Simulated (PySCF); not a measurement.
These are ωB97X-D3(BJ)/def2-TZVP // PBE0-D3(BJ)/def2-SVP (PySCF) values and carry that method's errors. Gas-phase values, no solvent. Delta-SCF ions had no search for a lower state. 

Reference species (SMILES): `c12C=C[SiH2]c1cccc2` (neutral, multiplicity 1).

The vertical ionisation energy (Delta-SCF) is 8.39 eV and the HOMO–LUMO gap is 9.29 eV.

Changed species: `c12ccccc2cco1` (E = O; the reference has E = [SiH2]).

Task: Give the shifts of the vertical ionisation energy (Delta-SCF) and HOMO–LUMO gap.

Result: the vertical ionisation energy (Delta-SCF) stays essentially unchanged; the HOMO–LUMO gap goes up by 0.58 eV, to 9.87 eV.
